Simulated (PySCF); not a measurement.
**SMILES C[N+]#[C-]->[In]([CH3])([CH3])[CH3], C₅H₁₂InN: shieldings with and without spin–orbit coupling**

Cartesian coordinates in Å; atom numbers follow the order of the lines, from 1:
```xyz
19

In    0.013    0.004   -1.262
C     0.054   -0.015    1.214
N     0.025   -0.018    2.377
C    -0.021   -0.021    3.785
H     0.483    0.874    4.176
H     0.481   -0.919    4.172
H    -1.068   -0.021    4.121
C     2.179    0.015   -1.561
H     2.411   -0.048   -2.636
H     2.654   -0.846   -1.066
H     2.633    0.939   -1.172
C    -1.090    1.882   -1.458
H    -1.164    2.168   -2.519
H    -0.581    2.702   -0.927
H    -2.114    1.791   -1.063
C    -1.089   -1.872   -1.486
H    -2.058   -1.827   -0.966
H    -0.519   -2.727   -1.091
H    -1.290   -2.068   -2.551
```

Level of theory for the GIAO shieldings: PBE0/pcSseg-1 (x2c-TZVPall-2c with s functions decontracted on In), gas phase, finite nuclei, PBE0-D3(BJ)/def2-SVP geometry (PySCF integrals, density fitting).

Equivalent atoms are averaged.

Isotropic shieldings, SFX2C-1e:
```csv
atoms,σ (ppm)
In1,2715
N3,82.4
C2,19.6
C4,158.2
C8/C12/C16,197.5
H5/H6/H7,28.01
H9/H10/H11/H13/H14/H15/H17/H18/H19,31.71
```

(1) What does spin–orbit coupling add to each value?

(2) How much does spin–orbit coupling lower the total energy, and what happens to the HOMO–LUMO gap?

## Answers

(1) 
```csv
atoms,place against the nearest atom past Zn,spin change,"σ, full (ppm)"
In1,itself,+786,3501
N3,2 bonds away,+1.2,83.6
C2,bonded,+4.3,23.9
C4,3 bonds away,+0.6,158.8
C8/C12/C16,bonded,-2.8,194.7
H5/H6/H7,4 bonds away,-0.01,28.00
H9/H10/H11/H13/H14/H15/H17/H18/H19,2 bonds away,-0.07,31.64
```

Spin change: spin–orbit X2C less spin-free X2C; at a heavy nucleus it also holds the spin-dependent field terms, which shield all compounds of the element alike (a few ppm at F already). Among H and C the largest spin change is at C2 (bonded): shielded by 4.3 ppm, so its chemical shift falls against a spin-free estimate.

(2) With screened-nuclear spin–orbit coupling the energy falls by 19.7 eV, nearly all of it in the cores of the heavy atoms; the gap goes from 5.77 to 5.72 eV.

Of two timed runs behind this (inputs of 19 atoms), the shorter took 1.8 min of wall time and the longer 5 min, on one thread of Arm Neoverse V2. The hosts were shared, so the times are rough.
